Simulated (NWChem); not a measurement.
System: C₂H₄BFO₂; SMILES C1[C@@H](F)B(O1)O

Parts of the log:

```
             Northwest Computational Chemistry Package (NWChem) 7.3.0
             --------------------------------------------------------

 C1  symmetry detected

                             Geometry "geometry" -> ""
                             -------------------------

 Output coordinates in angstroms (scale by  1.889725989 to convert to a.u.)

  No.       Tag          Charge          X              Y              Z
 ---- ---------------- ---------- -------------- -------------- --------------
    1 O                    8.0000     0.99780640     1.82972037    -0.04721740
    2 B                    5.0000     0.15914417     0.77622266     0.06798313
    3 O                    8.0000    -1.18593692     0.79476812    -0.22309473
    4 C                    6.0000    -1.28508725    -0.65085324     0.00508648
    5 C                    6.0000     0.18110816    -0.77870989     0.47244716
    6 F                    9.0000     0.96521779    -1.64480756    -0.28600361
    7 H                    1.0000     1.90781889     1.60346869     0.19009359
    8 H                    1.0000    -1.48462528    -1.17978619    -0.93130737
    9 H                    1.0000    -2.06263262    -0.86726631     0.74448667
   10 H                    1.0000     0.28567676    -1.05279057     1.52813907

 Effective nuclear repulsion energy (a.u.)     226.3503623190

  pbe96 is a nonlocal functional; adding pw91lda local functional.

                                 NWChem DFT Module
                                 -----------------

 Summary of "ao basis" -> "ao basis" (spherical)
 ------------------------------------------------------------------------------
       Tag                 Description            Shells   Functions and Types
 ---------------- ------------------------------  ------  ---------------------
 O                         def2-tzvp                11       31   5s3p2d1f
 B                         def2-tzvp                11       31   5s3p2d1f
 C                         def2-tzvp                11       31   5s3p2d1f
 F                         def2-tzvp                11       31   5s3p2d1f
 H                         def2-tzvp                 4        6   3s1p

            General Information
            -------------------
          SCF calculation type: DFT
          Wavefunction type:  closed shell.
          No. of atoms     :    10
          No. of electrons :    46
           Alpha electrons :    23
            Beta electrons :    23
          Charge           :     0
          Spin multiplicity:     1
          Use of symmetry is: off; symmetry adaption is: off
          Maximum number of iterations: 150
          AO basis - number of functions:   210
                     number of shells:    82
          Convergence on energy requested:  1.00D-06
          Convergence on density requested:  1.00D-05
          Convergence on gradient requested:  5.00D-04

              XC Information
              --------------
          PerdewBurkeErnzerhof Exchange Functional  1.000
            Perdew 1991 LDA Correlation Functional  1.000 local
           PerdewBurkeErnz. Correlation Functional  1.000 non-local

             Grid Information
             ----------------
          Grid used for XC integration:  medium
          Radial quadrature: Mura-Knowles
          Angular quadrature: Lebedev.
          Tag              B.-S. Rad. Rad. Pts. Rad. Cut. Ang. Pts.
          ---              ---------- --------- --------- ---------
          O                   0.60       49          11.0       434
          B                   0.85       49          10.0       434
          C                   0.70       49          11.0       434
          F                   0.50       49          10.0       434
          H                   0.35       45          12.0       434
          Grid pruning is: on
          Number of quadrature shells:   474
          Spatial weights used:  Erf1

      Superposition of Atomic Density Guess
      -------------------------------------

 Sum of atomic energies:        -350.86329892

      Non-variational initial energy
      ------------------------------

 Total energy =    -353.623168
 1-e energy   =    -930.325320
 2-e energy   =     350.351789
 HOMO         =      -0.335257
 LUMO         =       0.022880

------------------------------------------------------------
EAF file 0: "./job.aoints.0" size=1064828928 bytes
------------------------------------------------------------
               write      read    awrite     aread      wait
               -----      ----    ------     -----      ----
     calls:     2031         0         0         0         0
   data(b): 1.06e+09  0.00e+00  0.00e+00  0.00e+00
   time(s): 0.00e+00  0.00e+00  0.00e+00  0.00e+00  0.00e+00
rate(mb/s): 0.00e+00  0.00e+00
------------------------------------------------------------

     ---------------------------------------------
      Total Density - Mulliken Population Analysis
     ---------------------------------------------

    Atom       Charge   Shell Charges
 -----------   ------   -------------------------------------------------------
    1 O    8     8.71   0.79  1.18  0.59  0.92  0.25  2.01  2.15  0.80  0.00  0.01  0.00
    2 B    5     4.26   0.92  1.06  0.54  0.31  0.06  0.72  0.41  0.05  0.10  0.06  0.04
    3 O    8     8.63   0.79  1.18  0.60  0.95  0.26  1.97  2.14  0.71  0.00  0.02  0.00
    4 C    6     5.96   0.86  1.12  0.53  0.66  0.09  1.08  1.21  0.30  0.02  0.07  0.01
    5 C    6     5.90   0.86  1.12  0.53  0.67  0.12  1.05  1.19  0.25  0.02  0.09  0.01
    6 F    9     9.39   0.77  1.20  0.61  1.01  0.32  2.33  2.31  0.84  0.00  0.01  0.00
    7 H    1     0.54   0.19  0.25  0.06  0.04
    8 H    1     0.87   0.25  0.46  0.14  0.02
    9 H    1     0.87   0.25  0.46  0.14  0.02
   10 H    1     0.88   0.25  0.46  0.15  0.02

   convergence    iter        energy       DeltaE   RMS-Dens  Diis-err
 ---------------- ----- ----------------- --------- --------- ---------
 d= 0,ls=0.0,diis     1   -353.4155976263 -5.80D+02  9.26D-03  1.79D+00
 d= 0,ls=0.0,diis     2   -353.0296920582  3.86D-01  6.07D-03  5.98D+00
 d= 0,ls=0.0,diis     3   -353.5661175507 -5.36D-01  9.92D-04  1.53D-01
 d= 0,ls=0.0,diis     4   -353.5723332497 -6.22D-03  6.54D-04  6.55D-02
 d= 0,ls=0.0,diis     5   -353.5776675895 -5.33D-03  1.99D-04  6.85D-03
  Resetting Diis
 d= 0,ls=0.0,diis     6   -353.5782878923 -6.20D-04  6.11D-05  1.47D-04
 d= 0,ls=0.0,diis     7   -353.5783017374 -1.38D-05  3.31D-05  2.27D-05
 d= 0,ls=0.0,diis     8   -353.5782985486  3.19D-06  1.94D-05  5.15D-05
 d= 0,ls=0.0,diis     9   -353.5783042532 -5.70D-06  3.47D-06  1.13D-06
 d= 0,ls=0.0,diis    10   -353.5783043375 -8.42D-08  9.18D-07  1.06D-07

         Total DFT energy =     -353.578304337453
      One electron energy =     -934.586464595549
           Coulomb energy =      398.386829618034
    Exchange-Corr. energy =      -43.729031678920
 Nuclear repulsion energy =      226.350362318982

 Numeric. integr. density =       46.000004516191

                       DFT Final Molecular Orbital Analysis
                       ------------------------------------

 Vector   21  Occ=2.000000D+00  E=-2.789358D-01
              MO Center= -3.0D-01, -5.6D-01,  4.8D-02, r^2= 2.8D+00
   Bfn.  Coefficient  Atom+Function         Bfn.  Coefficient  Atom+Function
  ----- ------------  ---------------      ----- ------------  ---------------
   161      0.234537   6 F  px               98      0.212213   4 C  s
    99      0.204097   4 C  px               68     -0.199871   3 O  px
   164      0.186386   6 F  px              163      0.174304   6 F  pz
   130     -0.169233   5 C  px              102      0.166019   4 C  px
    71     -0.157697   3 O  px               69      0.150567   3 O  py

 Vector   22  Occ=2.000000D+00  E=-2.702226D-01
              MO Center= -7.0D-01,  5.8D-01, -1.4D-01, r^2= 2.6D+00
   Bfn.  Coefficient  Atom+Function         Bfn.  Coefficient  Atom+Function
  ----- ------------  ---------------      ----- ------------  ---------------
    70      0.345978   3 O  pz               73      0.287691   3 O  pz
     8     -0.221658   1 O  pz               76      0.197263   3 O  pz
    11     -0.182102   1 O  pz               14     -0.149933   1 O  pz
   194      0.149650   8 H  s               101     -0.134695   4 C  pz
   195      0.122282   8 H  s               200     -0.107564   9 H  s

 Vector   23  Occ=2.000000D+00  E=-2.502797D-01
              MO Center=  1.5D-01, -2.8D-01,  1.1D-01, r^2= 2.9D+00
   Bfn.  Coefficient  Atom+Function         Bfn.  Coefficient  Atom+Function
  ----- ------------  ---------------      ----- ------------  ---------------
   162     -0.230967   6 F  py              131      0.223196   5 C  py
    35      0.218351   2 B  s                38     -0.192111   2 B  py
   165     -0.183614   6 F  py                7      0.161045   1 O  py
   134      0.153946   5 C  py              168     -0.150825   6 F  py
   129      0.144070   5 C  s                41     -0.142903   2 B  py

 Vector   24  Occ=0.000000D+00  E=-3.239394D-02
              MO Center=  1.8D-01,  1.1D-01,  1.4D-01, r^2= 3.2D+00
   Bfn.  Coefficient  Atom+Function         Bfn.  Coefficient  Atom+Function
  ----- ------------  ---------------      ----- ------------  ---------------
   129      0.902639   5 C  s               207     -0.474078  10 H  s
   137      0.427659   5 C  py               35     -0.413783   2 B  s
    42      0.304496   2 B  pz              136     -0.304961   5 C  px
    39      0.301769   2 B  pz              160      0.302565   6 F  s
   138      0.271798   5 C  pz               36     -0.251387   2 B  s

[...]
```

Level: PBE/def2-TZVP. The geometry was optimised at B3LYP/6-31G* (spherical d).

Q: Reconstruct the input file.

A: This is not unique; one that fits is the input that was run:
```
start job
memory heap 200 mb stack 900 mb global 1100 mb
geometry units angstroms noautoz
  O      0.972561     1.859129    -0.073414
  B      0.152285     0.793001     0.056975
  O     -1.197116     0.789767    -0.213986
  C     -1.270236    -0.656592     0.019290
  C      0.204591    -0.760282     0.464976
  F      0.990739    -1.616128    -0.302943
  H      1.889440     1.647750     0.150820
  H     -1.475433    -1.191145    -0.912679
  H     -2.033181    -0.883071     0.770786
  H      0.329176    -1.029795     1.519671
end
basis spherical
  * library def2-tzvp
end
dft
  xc xpbe96 cpbe96
  iterations 150
  semidirect filesize 400000000
  mulliken
end
task dft energy
```
